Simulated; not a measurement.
Results of a calculation; reference values are marked as such.
Ionisation ladder of potassium, from K to K18+. Each ion is in the ground configuration listed by NIST, and IE = E(next ion) - E(this ion), with E = 0 for the bare nucleus. Code: a radial shooting solver on a logarithmic mesh with Libxc functionals. Model: scalar-relativistic Kohn-Sham, LDA (Slater exchange, VWN5 correlation), spin-polarised, spherical densities, finite nucleus; open shells are filled with parallel spins first; Fermi nuclear charge, rms radius 3.4349 fm.

| species | configuration | E (hartree) | IE, Delta-SCF (eV) | -e(HOMO) (eV) | HOMO | <r> HOMO (bohr) | IE, NIST (eV) | kind | error (eV) |
|---|---|---|---|---|---|---|---|---|---|
| K | [Ar] 4s1 | -600.57001 | 4.551 | 2.628 | 4s up | 4.82 | 4.341 | exp. | +0.210 |
| K+ | [Ar] | -600.40276 | 31.738 | 24.978 | 3p | 1.43 | 31.625 | exp. | +0.113 |
| K2+ | [Ne] 3s2 3p5 | -599.23640 | 45.973 | 38.695 | 3p down | 1.36 | 45.803 | semi-emp. | +0.170 |
| K3+ | [Ne] 3s2 3p4 | -597.54692 | 61.028 | 53.399 | 3p down | 1.30 | 60.92 | semi-emp. | +0.111 |
| K4+ | [Ne] 3s2 3p3 | -595.30419 | 81.887 | 73.271 | 3p up | 1.23 | 82.7 | semi-emp. | -0.773 |
| K5+ | [Ne] 3s2 3p2 | -592.29492 | 99.613 | 90.645 | 3p up | 1.19 | 99.4 | semi-emp. | +0.173 |
| K6+ | [Ne] 3s2 3p1 | -588.63421 | 117.86 | 108.69 | 3p up | 1.15 | 117.6 | exp. | +0.3 |
| K7+ | [Ne] 3s2 | -584.30308 | 154.94 | 145.94 | 3s | 1.08 | 154.87 | semi-emp. | +0.1 |
| K8+ | [Ne] 3s1 | -578.60911 | 176.65 | 167.61 | 3s up | 1.05 | 175.82 | semi-emp. | +0.8 |
| K9+ | [Ne] | -572.11729 | 504.30 | 474.00 | 2p | 0.344 | 503.7 | semi-emp. | +0.6 |
| K10+ | [He] 2s2 2p5 | -553.58471 | 566.08 | 535.00 | 2p down | 0.335 | 566 | semi-emp. | +0.5 |
| K11+ | [He] 2s2 2p4 | -532.78157 | 628.71 | 597.44 | 2p down | 0.326 | 631 | semi-emp. | -2.4 |
| K12+ | [He] 2s2 2p3 | -509.67687 | 716.93 | 682.12 | 2p up | 0.315 | 714.7 | semi-emp. | +2.2 |
| K13+ | [He] 2s2 2p2 | -483.33022 | 787.59 | 752.12 | 2p up | 0.307 | 786.3 | semi-emp. | +1.3 |
| K14+ | [He] 2s2 2p1 | -454.38669 | 858.75 | 823.29 | 2p up | 0.300 | 860.9 | semi-emp. | -2.2 |
| K15+ | [He] 2s2 | -422.82805 | 962.59 | 935.16 | 2s | 0.342 | 967.7 | semi-emp. | -5.1 |
| K16+ | [He] 2s1 | -387.45362 | 1033.2 | 1005.8 | 2s up | 0.336 | 1034.5 | theory | -1.3 |
| K17+ | [He] | -349.48436 | 4595.9 | 4482.4 | 1s | 0.0803 | 4610.8 | theory | -14.9 |
| K18+ | 1s1 | -180.58660 | 4914.0 | 4798.3 | 1s up | 0.0787 | 4934.0 | theory | -20.0 |

Reference values: NIST Atomic Spectra Database (exp. = measured, semi-emp. = semi-empirical, theory = theoretical value adopted there). Errors are taken from the NIST values before rounding. The ionisation energy per charge of the ion left behind rises most, in proportion, at K17+ ([He]), from 60.776 to 255.33 eV. Against the entries that are not theoretical the mean signed error is +0.3 % and the largest +4.8 %. Open shells are spherical and high-spin; term and fine-structure splittings are not resolved.

Run times: 19 timed runs behind this took 0.01 to 0.1 s of wall time each (median 0.07 s), on one thread (processor not recorded).
